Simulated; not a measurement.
Reaction (ligand exchange at a B–C bond): `BC1[SiH2][SiH2]1` + `N=C(O)[SiH3]` → `B/N=C(/O)[SiH3]` + `C1[SiH2][SiH2]1`

Computed with an electronic-structure code on PBE0-D4/def2-TZVP structures; ΔE is electronic, products minus reactants. CBS: MP2 limit from def2 TZ/QZ plus the TZ coupled-cluster correction, frozen cores. DFT in def2-TZVPP. Each species was taken in one conformer, which may not be the lowest.

```json
{"level": "r2SCAN0-D4", "ΔE (kJ/mol)": "-54.0"}
{"level": "ωB97X-V", "ΔE (kJ/mol)": "-52.1"}
{"level": "B2PLYP", "ΔE (kJ/mol)": "-60.2"}
{"level": "PBE-QIDH", "ΔE (kJ/mol)": "-49.0"}
{"level": "PBE0", "ΔE (kJ/mol)": "-56.5"}
{"level": "HF/def2-SVP", "ΔE (kJ/mol)": "-70.7"}
{"level": "SCS-MP2/def2-TZVPP", "ΔE (kJ/mol)": "-49.9"}
{"level": "SCS-MP2/def2-QZVPP", "ΔE (kJ/mol)": "-49.1"}
```

Problem. What does CCSD(T)/CBS give? (Best estimate.)

Solution. The calculation gave: -47.2 kJ/mol. The listed levels differ from it by -6.8, -4.9, -13.0, -1.8, -9.3, -23.5, -2.7, -1.9 kJ/mol.

Largest T1 diagnostic among the species: 0.015.

Leaving LDA and LC-ωPBE aside and taking each functional with its dispersion term where it has one, the values, not all of them listed here, spread over 18.9 kJ/mol, from BLYP-D4 to PBE-QIDH. From r2SCAN to r2SCAN0 (25 % exact exchange), in def2-TZVPP and without D4, ΔE moves by +3.3 kJ/mol. The D4 term adds +4.3 kJ/mol with B3LYP and +2.0 kJ/mol with PBE0; it sums over pairs of atoms, weighted by their polarisabilities, and B3LYP, whose exchange is more repulsive, gets the larger term.

B3LYP here is the variant with VWN-RPA as its local correlation; programs differ in this.

CCSD(T)/CBS has its own doubt, a few kJ/mol and more with outer-core shells, so smaller differences from it don't rank the levels.

Wall times of runs on species here (9 to 11 atoms): BLYP-D4/def2-TZVPP single point (4 runs), 1.2 to 3.5 s each; CCSD(T)/def2-SVP single point (4 runs), 1.9 to 3.7 s each; r2SCAN0-D4/def2-TZVPP single point (4 runs), 2.6 to 7 s each; wB97X-V/def2-TZVPP single point (4 runs), 4.6 to 13 s each; PBE0-D4/def2-TZVP relaxation (4 runs), 15 to 51 s each; PBE0-D4/def2-TZVP vibrational analysis (4 runs), 68 s to 3.1 min each. They ran on 2 to 4 threads of various AMD EPYC, Arm Neoverse and Intel Xeon processors. The hosts were shared, and the program was a development build.
